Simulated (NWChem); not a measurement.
CHClFNOSi; SMILES C1=N[Si@@](Cl)(O1)F

```xyz
7

F      1.8600    -0.1513     0.0074
Si     0.2827     0.0464     0.0551
Cl    -0.5955    -1.7848     0.0371
N     -0.3662     1.3036     1.1116
C     -0.6734     1.8578    -0.0082
O     -0.3015     1.1356    -1.1428
H     -1.1841     2.8043    -0.1855
```
Atoms are numbered in this order, from 1.

Results from NWChem. Structure relaxed at the B3LYP/6-31G* (spherical d) level. Level: PBE0/def2-SVP with SMD (1 M gas to 1 M solution), gas-phase geometry. Reactions with the solvent are ignored.

**Question.** Among these, which solvent gives the highest value of “solvation free energy (kcal/mol)”?
A. 1,4-dioxane
B. tetrahydrofuran
C. toluene
D. cyclohexanone

**Answer.** A, 1,4-dioxane. Values: tetrahydrofuran -4.2; cyclohexanone -4.2; toluene -3.1; 1,4-dioxane -2.2
